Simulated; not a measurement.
CH$_{4}$FInSe, SMILES `[CH3][In]([F])[SeH]`. The species carries charge 0 and has multiplicity 1. In takes the def2 core potential. The structure was optimised at the PBE0-D4/def2-TZVP level. It is one conformer, not always the lowest.

```xyz
8

C    -0.423   -1.361   -0.754
In    0.072    0.417    0.306
F    -0.931    0.729    1.964
Se    1.660    2.308    0.001
H     0.075   -1.386   -1.721
H    -0.114   -2.219   -0.157
H    -1.504   -1.393   -0.889
H     1.166    2.906    1.250
```

(1) What is the dipole moment at PBE/def2-TZVPP? (Estimate.)

(2) And with r2SCAN, B3LYP, ωB97M-V? (Best estimate.)

(3) Give the Mulliken charges with PBE, r2SCAN, B3LYP in def2-TZVPP. (An estimate is asked.)

## Answers

(1) The calculation gave: 2.84 D, with components (0.52, -1.62, -2.27) D in this frame, pointing from negative to positive charge.

(2) The calculation gave: r2SCAN 2.91 D, B3LYP 2.99 D, ωB97M-V 2.94 D.

(3) The calculation gave: 
| atom | PBE | r2SCAN | B3LYP |
| --- | --- | --- | --- |
| C1 | -0.50 | -0.42 | -0.51 |
| In2 | 0.77 | 0.83 | 0.85 |
| F3 | -0.45 | -0.50 | -0.50 |
| Se4 | -0.30 | -0.31 | -0.29 |
| H5 | 0.13 | 0.10 | 0.13 |
| H6 | 0.13 | 0.10 | 0.12 |
| H7 | 0.13 | 0.10 | 0.13 |
| H8 | 0.09 | 0.10 | 0.08 |

B3LYP here is the variant with VWN-RPA as its local correlation; programs differ in this.

Computed with an electronic-structure code.

Wall-clock times of runs on this molecule (8 atoms): PBE0-D4/def2-TZVPP single point, 3.3 s; B97M-V/def2-TZVPP single point, 9 s; wB97M-V/def2-TZVPP single point, 12 s; PBE0-D4/def2-TZVP relaxation, 33 s; PBE0-D4/def2-TZVP vibrational analysis, 1.9 min. They ran on 4 threads (processor not recorded). The program was a development build.
